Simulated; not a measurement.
Correlation energies from several functionals, in hartree. Species: Cs+ [Xe]; Mt4+ [Rn] 5f14 6d5. Method: non-relativistic Kohn-Sham, exchange-only B88, spin-polarised, spherical densities, point nucleus; computed with a radial shooting solver on a logarithmic mesh with Libxc functionals. Every spin shell is full or empty, so the densities are truly spherical. Functionals are evaluated on that one density, not self-consistently.

| functional | Cs+ | Mt4+ |
|---|---|---|
| PW92 | -5.2389 | -11.599 |
| VWN5 | -5.2612 | -11.644 |
| Wigner | -2.8919 | -5.6416 |
| Chachiyo | -5.1717 | -11.483 |
| PBEsol | -3.3293 | -7.7918 |
| LYP | -2.7708 | -5.9014 |
| P86 | -3.3421 | -7.8320 |
| PW91 | -3.1817 | -7.5003 |
| AM05 | -4.8874 | -11.011 |
| TPSS | -2.9487 | -7.0053 |
| revTPSS | -2.9833 | -7.0491 |
| SCAN | -2.9363 | -7.0533 |

Timing: of two timed runs behind this, the shorter needed 0.31 s of wall time and the longer 0.49 s, on one thread (processor not recorded).
